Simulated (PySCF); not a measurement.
Species: C5H13AlSi.
Structure used (PBE0-D3(BJ)/def2-SVP), in Å, numbered top down from 1:
```xyz
20
C5H13AlSi angstrom
Si     2.2516    0.8286    0.0720
C      1.7083   -0.9333    0.4483
C      0.1726   -0.9572    0.4760
C     -0.4703   -0.8012   -0.9168
C     -1.9164   -0.2936   -0.8195
C     -1.9797    1.0223   -0.0187
Al    -0.6191    0.6478    1.3618
H      2.3286    1.1998   -1.3717
H      1.1243    1.6928    0.6484
H      3.5034    1.2773    0.7526
H      2.1217   -1.1926    1.4380
H      2.1490   -1.6521   -0.2693
H     -0.1781   -1.9083    0.9182
H     -0.4186   -1.7392   -1.4998
H      0.1056   -0.0601   -1.5078
H     -2.5231   -1.0652   -0.3098
H     -2.3501   -0.1902   -1.8296
H     -1.6830    1.8742   -0.6580
H     -2.9962    1.2508    0.3399
H     -0.4062    1.1992    2.8434
```

Computed with core-valence-separated Tamm–Dancoff BHandHLYP/aug-pcX-1 (pcseg-1 on H, def2-SVPD on Si, def2-SVPD on Al) in PySCF, non-relativistic, gas phase, PBE0-D3(BJ)/def2-SVP geometry. BHandHLYP without relativity tends to put these K edges a few eV too low, so spacings mean more than positions.

The lowest roots of each edge with f over 0.003 (five at most, numbered afresh; weaker and dark ones are left out), with transition dipoles (au) in the frame of the coordinates:

```csv
root,edge,E (eV),μx,μy,μz
1,C,284.46,0.0083,0.0295,0.0209
2,C,284.84,-0.0274,-0.0156,0.0328
3,C,285.07,0.0241,0.0132,-0.0107
4,C,285.19,0.0248,0.0135,0.0083
5,C,285.21,0.0448,0.0225,-0.0356
```

**Question.** What are the oscillator strengths?

**Answer.** f = (2/3) ΔE |μ|², with ΔE in hartree (27.2114 eV):

```csv
root,ΔE (Eh),|μ|² (au),f,core hole on
1,10.4537,0.001376,0.010,C6
2,10.4677,0.002070,0.014,C3
3,10.4761,0.000870,0.006,C2
4,10.4807,0.000866,0.006,C5
5,10.4812,0.003781,0.026,C6
```

**Question.** Molecules are fixed in this frame and the field points along (0, 1, 1)/√2. What effective strengths 3 f cos²θ do the roots have (θ between field and μ)?

**Answer.** root 1 (C6): 0.027, root 2 (C3): 0.003, root 3 (C2): 0.000, root 4 (C5): 0.005, root 5 (C6): 0.002. Root 1 is the strongest. Averaged over all orientations cos²θ is 1/3, which gives f back.

One conformer stands for the species.

Cost: the PySCF run behind this (20 atoms in its input) took 37 s on one thread of Intel Xeon Platinum 8488C, with a peak memory of 1.2 GiB. The host was shared with other jobs.
